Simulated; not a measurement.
The zinc ion Zn2+, 28 electrons, occupied as [Ne] 3s2 3p5 3d10 4s1 (not the ground configuration).

All-electron calculation, Dirac Kohn-Sham, SOGGA, spin-unpolarised, spherical densities, point nucleus; open shells are shared between the two j in proportion to 2j + 1. Program: a radial shooting solver on a logarithmic mesh with Libxc functionals.

Energy parts (hartree):
part                       energy
total                 -1790.31602
kinetic                1823.57000
electron-nucleus      -4291.91889
Hartree                 746.92205
exchange-correlation    -68.88919

Orbitals (lengths in bohr, moments of r in powers of bohr; <r^-3> diverges for s and p1/2; r(max) is where P^2 peaks):
orbital,occ.,eigenvalue (hartree),r(max),<r^-3>
1s1/2,2,-350.9352,0.03293,-
2s1/2,2,-43.65950,0.1894,-
2p1/2,2,-38.61246,0.1501,-
2p3/2,4,-37.73463,0.1529,770.0
3s1/2,2,-5.83279,0.5874,-
3p1/2,1.66667,-4.22529,0.5852,-
3p3/2,3.33333,-4.11060,0.5932,101.4
3d3/2,4,-1.42874,0.5568,10.59
3d5/2,6,-1.41425,0.5596,10.32
4s1/2,1,-0.93008,1.823,-
4p1/2,0,-0.64159,2.147,-
4p3/2,0,-0.63347,2.174,7.244

The highest occupied level is 4s1/2 at -25.309 eV. Summed over all electrons, <r^2> = 18.33 bohr^2, which gives a Langevin (diamagnetic) susceptibility term of -14.5 x 10^-6 cm^3/mol. The density falls to 0.001 e/bohr^3 at r = 3.34 bohr.

Run time: the calculation behind this took 0.13 s of wall time on one thread (processor not recorded).
